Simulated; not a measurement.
Species: In. Configuration: [Kr] 4d10 5s2 5p0.75 5d0.25 (fractional occupations, a model configuration).

Method: Dirac Kohn-Sham, PBE, spin-unpolarised, spherical densities, point nucleus; open shells fill j = l - 1/2 first; computed with a radial shooting solver on a logarithmic mesh with Libxc functionals.

Energy parts (eV):
| part | energy |
|---|---|
| total | -160089.864 |
| kinetic | 168222.503 |
| electron-nucleus | -388447.399 |
| Hartree | 64485.857 |
| exchange-correlation | -4350.825 |

Orbitals (lengths in bohr, moments of r in powers of bohr; r(max) is where P^2 peaks):
| orbital | occ. | eigenvalue (eV) | r(max) | <r> | <1/r> | small-component weight |
|---|---|---|---|---|---|---|
| 1s1/2 | 2 | -27737.98 | 0.01921 | 0.02971 | 51.86 | 3.23e-02 |
| 2s1/2 | 2 | -4153.004 | 0.1087 | 0.1281 | 12.00 | 6.82e-03 |
| 2p1/2 | 2 | -3872.858 | 0.08384 | 0.1085 | 11.98 | 6.84e-03 |
| 2p3/2 | 4 | -3661.981 | 0.08827 | 0.1137 | 11.19 | 6.54e-03 |
| 3s1/2 | 2 | -789.0780 | 0.3157 | 0.3483 | 4.228 | 1.95e-03 |
| 3p1/2 | 2 | -676.0546 | 0.3021 | 0.3394 | 4.135 | 1.90e-03 |
| 3p3/2 | 4 | -637.9642 | 0.3122 | 0.3505 | 3.942 | 1.82e-03 |
| 3d3/2 | 4 | -438.1397 | 0.2566 | 0.3223 | 3.785 | 1.70e-03 |
| 3d5/2 | 6 | -430.3362 | 0.2595 | 0.3258 | 3.735 | 1.68e-03 |
| 4s1/2 | 2 | -120.7681 | 0.7701 | 0.8481 | 1.643 | 5.15e-04 |
| 4p1/2 | 2 | -83.8714 | 0.7996 | 0.9013 | 1.523 | 4.55e-04 |
| 4p3/2 | 4 | -77.2238 | 0.8243 | 0.9317 | 1.461 | 4.31e-04 |
| 4d3/2 | 4 | -20.3262 | 0.9257 | 1.173 | 1.148 | 2.82e-04 |
| 4d5/2 | 6 | -19.4667 | 0.9358 | 1.190 | 1.130 | 2.75e-04 |
| 5s1/2 | 2 | -9.3042 | 2.148 | 2.583 | 0.4984 | 5.91e-05 |
| 5p1/2 | 0.75 | -3.6715 | 2.720 | 3.477 | 0.3687 | 3.12e-05 |
| 5d3/2 | 0.25 | -0.2775 | 21.46 | 21.17 | 0.05428 | 4.14e-07 |

The highest occupied level is 5d3/2 at -0.277 eV. Summed over all electrons, <r^2> = 177.0 bohr^2, which gives a Langevin (diamagnetic) susceptibility term of -140 x 10^-6 cm^3/mol.

Empty levels of this run are not shown, since the potential may be unsettled where no density lies.

Timing: the calculation behind this took 0.43 s of wall time on one thread (processor not recorded).
